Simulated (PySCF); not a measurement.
# [La(Cp)2]+ at several levels of theory

Computed with PySCF 2.14.0 (density fitting, no spin-orbit coupling) at the geometry relaxed with PBE0:

```xyz
21
[La(Cp)2]+ (singlet; a saddle point, relaxed within its symmetry)
La    0.0000    0.0000    0.0000
C     0.0000    1.2067    2.5084
C    -1.1476    0.3729    2.5084
C    -0.7093   -0.9762    2.5084
C     0.7093   -0.9762    2.5084
C     1.1476    0.3729    2.5084
H     0.0000    2.2971    2.5729
H    -2.1847    0.7098    2.5729
H    -1.3502   -1.8584    2.5729
H     1.3502   -1.8584    2.5729
H     2.1847    0.7098    2.5729
C     0.0000   -1.2067   -2.5084
C    -1.1476   -0.3729   -2.5084
C    -0.7093    0.9762   -2.5084
C     0.7093    0.9762   -2.5084
C     1.1476   -0.3729   -2.5084
H     0.0000   -2.2971   -2.5729
H    -2.1847   -0.7098   -2.5729
H    -1.3502    1.8584   -2.5729
H     1.3502    1.8584   -2.5729
H     2.1847   -0.7098   -2.5729
```

| level | basis | state | HOMO (eV) | gap (eV) | charge on La1 (e) | population of f-type functions on La1 (polarisation alone where 4f lies in the core) | dipole about the centre of mass (D) | largest force component (eV/Å) |
| --- | --- | --- | --- | --- | --- | --- | --- | --- |
| PBE0 | La lcecp-1-SVP with ECP46, C def2-SVP, H def2-SVP | singlet | -10.56 | 4.16 | 1.24 | 0.06 | 0.00 | 0.00 |
| TPSS | the same | singlet | -9.57 | 2.55 | 1.15 | 0.05 | 0.00 | 0.39 |

In the lcecp rows the 4f levels are missing from HOMO and gap, and the state counts the valence alone.

Charges are Mulliken's, which hang on the basis. The relaxation used the grid (50, 194), these runs (75, 302) or, all-electron (x2c bases, spin-free X2C Hamiltonian), (99, 590).

A further run in the first row's basis gives HOMO (eV) -11.67, gap (eV) 6.27, charge on La1 (e) 1.17, population of f-type functions on La1 (polarisation alone where 4f lies in the core) 0.06, dipole about the centre of mass (D) 0.00, largest force component (eV/Å) 0.04. Which level was it?
A. CAM-B3LYP
B. PBE
C. r2SCAN

A. The others give HOMO -9.79 eV (r2SCAN); -9.61 eV (PBE).

In the first row's basis the gap widens with exact exchange: 2.4 to 2.7 eV for PBE, TPSS, r2SCAN (none); 4.2 eV for PBE0 (a fixed share); 6.3 eV for CAM-B3LYP (rising or full at long range).

Run times: 5 timed runs behind this (inputs of 21 atoms) took 21 to 36 s of wall time each (median 29 s), on 4 threads of Intel Xeon 6975P-C (Granite Rapids). The hosts were shared with other jobs, which can slow a run.
